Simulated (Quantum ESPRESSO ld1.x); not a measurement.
Values are calculated unless marked as measured or tabulated.
Fr IX, 79 electrons, occupied as [Xe] 4f14 5d10 6s1 (the NIST ground configuration).

Level of theory: non-relativistic Kohn-Sham, LDA (Slater exchange, VWN5 correlation), spin-unpolarised, spherical densities, point nucleus; relativity is left out, which matters for an element this heavy (ld1.x of Quantum ESPRESSO 7.5).

Energy parts (Ry):
total: -44912.1497
kinetic: 44899.1151
electron-nucleus: -106131.2613
Hartree: 17091.1558
exchange-correlation: -771.1594

Orbitals (lengths in bohr, moments of r in powers of bohr; <r^-3> diverges for s and p1/2; r(90%) holds 90 % of the orbital's charge):
| orbital | occ. | eigenvalue (Ry) | <r> | r(90%) | <r^-3> | <1/r> |
|---|---|---|---|---|---|---|
| 1s | 2 | -6573.7901 | 0.01740 | 0.0309 | - | 86.40 |
| 2s | 2 | -1130.6608 | 0.07297 | 0.112 | - | 20.43 |
| 2p | 6 | -1092.0370 | 0.06156 | 0.0993 | 23600 | 20.48 |
| 3s | 2 | -283.0882 | 0.1826 | 0.266 | - | 7.997 |
| 3p | 6 | -264.3858 | 0.1734 | 0.258 | 5268 | 7.961 |
| 3d | 10 | -229.3447 | 0.1506 | 0.232 | 951.9 | 7.906 |
| 4s | 2 | -72.8536 | 0.3944 | 0.562 | - | 3.573 |
| 4p | 6 | -64.4276 | 0.3951 | 0.569 | 1316 | 3.494 |
| 4d | 10 | -48.7552 | 0.3945 | 0.584 | 215.5 | 3.333 |
| 4f | 14 | -27.2303 | 0.3893 | 0.607 | 52.74 | 3.066 |
| 5s | 2 | -20.0153 | 0.8355 | 1.18 | - | 1.611 |
| 5p | 6 | -16.9229 | 0.8785 | 1.25 | 289.4 | 1.518 |
| 5d | 10 | -11.6253 | 0.9987 | 1.45 | 37.87 | 1.311 |
| 6s | 1 | -7.7707 | 1.719 | 2.39 | - | 0.7564 |

The highest occupied level is 6s at -105.73 eV. Virial ratio -V/T = 2.00029.

The calculation behind this took 1.2 s (wall time) on one thread (processor not recorded).
